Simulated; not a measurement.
```yaml
crystal:
  periodic: [false, false, false]
  atoms:
    - {symbol: Co, position_ang: [-0.059825, -0.000003, 0.055755]}
    - {symbol: F, position_ang: [-1.465222, -0.001522, 1.367593]}
    - {symbol: C, position_ang: [-0.144323, 0.000405, -1.793530]}
    - {symbol: O, position_ang: [-0.187757, 0.000468, -2.936866]}
    - {symbol: C, position_ang: [1.778520, 0.001338, 0.272875]}
    - {symbol: O, position_ang: [2.915688, 0.002105, 0.399079]}
    - {symbol: C, position_ang: [-0.494350, 1.930395, 0.458870]}
    - {symbol: O, position_ang: [-0.927630, 2.900275, 0.860955]}
    - {symbol: C, position_ang: [-0.491530, -1.931258, 0.457233]}
    - {symbol: O, position_ang: [-0.923571, -2.902222, 0.858034]}
basis:
  gaussian: {orbitals: def2-TZVP, initial_orbitals: start.molden}
magnetization: {spin_polarized: true, initial_magnetization: 2}
hamiltonian: {xc: {name: CAM-B3LYP}, dispersion: d4}
scf: {omitted_lower_state_checks: [starts]}
output: {orbitals: {seedname: orbitals}}
```

The file start.molden holds the orbitals of an earlier run on this structure, at another level or in another basis.

```sh
$ dft run in.yaml --threads 4 --pin off --events-out ev --progress --plain --max-ram 4787MiB
```

Problem. Does this run fit into the memory that it is given?

Solution. No. It has 324 basis functions, and the program plans for 4.83 GiB where 4.67 GiB are given.

The CAM-B3LYP-D4/def2-TZVP single point behind this (10 atoms in its input) lasted 3 s of wall time on 4 threads of Arm Neoverse V2. The host was shared with other jobs. The program was a development build.
